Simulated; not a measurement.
Reaction (ligand exchange at the Si–O bond): `CO[SiH](N)O[SiH3]` + NH₃ → `N[SiH](N)O[SiH3]` + CH₃OH

Computed with an electronic-structure code on PBE0-D4/def2-TZVP structures; ΔE is electronic, products minus reactants. CCSD(T)/CBS adds triple-zeta CCSD(T) − MP2 to the extrapolated MP2 energy (def2 sets, frozen cores). This one scheme is used for every species. DFT in def2-TZVPP. B3LYP here is the variant with VWN-RPA as its local correlation; programs differ in this. Each species was taken in one conformer, which may not be the lowest.

| level | ΔE (kJ/mol) | difference from CCSD(T)/CBS |
| --- | --- | --- |
| PBE-D4 | 43.1 | -4.3 |
| r2SCAN-D4 | 47.1 | -0.3 |
| ωB97X-V | 47.1 | -0.3 |
| ωB97M-V | 46.8 | -0.6 |
| B2PLYP | 47.5 | 0.1 |
| PBE | 40.8 | -6.6 |
| r2SCAN | 46.1 | -1.3 |
| PBE0 | 41.6 | -5.8 |
| B3LYP | 45.7 | -1.7 |
| HF/def2-TZVPP | 49.7 | 2.3 |
| CCSD/def2-TZVPP | 48.2 | 0.8 |
| HF/def2-QZVPP | 50.3 | 2.9 |
| MP2/def2-QZVPP | 47.8 | 0.4 |
| HF/CBS(def2) | 50.4 | 3.0 |
| MP2/CBS(def2) | 47.2 | -0.2 |
| CCSD/CBS(def2) | 47.3 | -0.1 |
| CCSD(T)/CBS | 47.4 | 0 |

Largest T1 diagnostic among the species: 0.011.

The D4 term adds +3.4 kJ/mol with B3LYP and +2.2 kJ/mol with PBE0; it sums over pairs of atoms, weighted by their polarisabilities, and B3LYP, whose exchange is more repulsive, gets the larger term.

CCSD(T)/CBS has its own doubt, a few kJ/mol and more with outer-core shells, so smaller differences from it don't rank the levels.

Wall-clock times of runs on species here (4 to 15 atoms): PBE0-D4/def2-TZVPP single point (4 runs), 0.46 to 3.5 s each on 2 threads, plus one NVIDIA H100 GPU for 2 of the runs; CCSD(T)/def2-QZVPP single point (2 runs), 10 to 87 s each on 2 threads. The processor was AMD EPYC 7R13 (where recorded). Some hosts and some GPUs were shared, and the program was a development build.
